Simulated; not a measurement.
Results of a calculation; reference values are marked as such.
Kinetic energies: the exact non-interacting value of the Kohn-Sham orbitals and orbital-free approximations, as 100 (|E| - |E exact|)/|E exact|, negative where the magnitude is too small. Species: Tc [Kr] 4d5 5s2; Bk4+ [Rn] 5f7. Level of theory: non-relativistic Kohn-Sham, LDA (Slater exchange, Perdew-Wang correlation), spin-polarised, spherical densities, point nucleus (a radial shooting solver on a logarithmic mesh with Libxc functionals). Every spin shell is full or empty, so the densities are truly spherical. Functionals are evaluated on that one density, not self-consistently.

functional            Tc     Bk4+
exact (hartree)  4199.49  29083.2
Thomas-Fermi       -5.53    -4.32
von Weizsacker    -56.35   -66.84
TF + vW           +38.12   +28.84
LC94               +0.07    +0.04
APBEK              +0.13    +0.06
revAPBEK           +0.33    +0.18
Thakkar            -0.52    -0.82
Pearson            -0.96    -0.77
LKT               +20.32   +14.81

Of two timed runs behind this, the shorter needed 0.29 s of wall time and the longer 0.46 s, on one thread (processor not recorded).
